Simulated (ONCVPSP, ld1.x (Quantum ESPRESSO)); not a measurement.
**Pseudopotentials across the periodic table**

Generated with ld1.x 7.5 (TM, RRKJ, ultrasoft, PAW), atompaw 4.2 or ONCVPSP 4.0.1. The cutoff is in Ry: for ld1.x and atompaw files where the sum of valence levels is converged to 10 mRy in a Bessel basis, for ONCV files where the hardest occupied wave has 1 mHa per electron of residual kinetic energy. The error is the largest all-electron minus pseudo excitation energy over each file’s own test configurations (ionisations up to +4, promotions, holes and added fractions of an electron), all of which were solved. The labels leave out finer settings (local radius, basis sizes, second energies), which also bear on the numbers. Spin-polarised tests are not counted. The rows are a selection from randomly drawn settings: files with unsolved tests, undetermined cutoffs or missed reference levels are left out.

A true bound ghost makes a file unfit for plane-wave use even where its test errors are small: the radial tests pick states by their node count and pass the ghost by.

| element | potential | cutoff (Ry) | largest error (meV) | bound ghosts |
| --- | --- | --- | --- | --- |
| N | ONCV, PBE, scalar-relativistic, rc 0.70/1.80 (sp), local s, core correction yes, reference 2s2 2p2, qcut 11.2/7.2, projectors 0/2 | 60 | +1439 | none |
| F | ONCV, PBE, non-relativistic, rc 0.55/1.40 (sp), local s, core correction yes, reference 2s2 2p4, qcut 15.4/9.5, projectors 0/2 | 191 | +2427 | none |
| Cr | ONCV, PBEsol, scalar-relativistic, rc 0.85/1.20/2.15/1.90 (spdf), local smoothed, core correction yes, reference 3s2 3p6 3d5, qcut 8.4/13.8/7/6.7, projectors 1/2/2/2 | 239 | +476 | none |
| Fe | PAW, LDA (PZ), non-relativistic, rc 2.65/2.35/1.55 (spd), local smoothed, core correction yes, reference 3d6 4s1.75 4p0.25 | 45 | -83 | none |
| Pt | ONCV, PBEsol, scalar-relativistic, rc 1.10/1.70/2.05 (spd), local smoothed, core correction yes, reference 5s2 5p6 5d8, qcut 4.8/9.6/7.9, projectors 3/1/2 | 210 | -6.9 | none |
| U | ONCV, PBE, scalar-relativistic, rc 2.60/3.10/4.00/1.65 (spdf), local smoothed, core correction no, reference 5f2.5 6s2 6p6 6d1.5 7s2, qcut 5.1/4.3/4.7/11.9, projectors 3/2/2/2 | 91 | -22 | s, p |

Q: Fill in the row for C: ONCV, Wu-Cohen, non-relativistic, rc 0.95/1.60/1.30 (spd), local smoothed, core correction no, reference 2s2 2p1.5, qcut 7.4/9.1/6.9, projectors 2/2/2.

A: cutoff 49 Ry, largest error +238 meV, bound ghosts: none.

Q: Fill in the row for Cs: ONCV, PBEsol, fully relativistic, rc 2.50/2.65/2.45 (spd), local d, core correction yes, reference 5s2 5p6 6s1, qcut 6/6.4/3.8, projectors 2/1/0.

A: cutoff 20 Ry, largest error +14 meV, bound ghosts: none.

Run times: 8 timed runs behind this needed 1.9 to 5.8 s of wall time each (median 2.9 s), on one thread (processor not recorded).
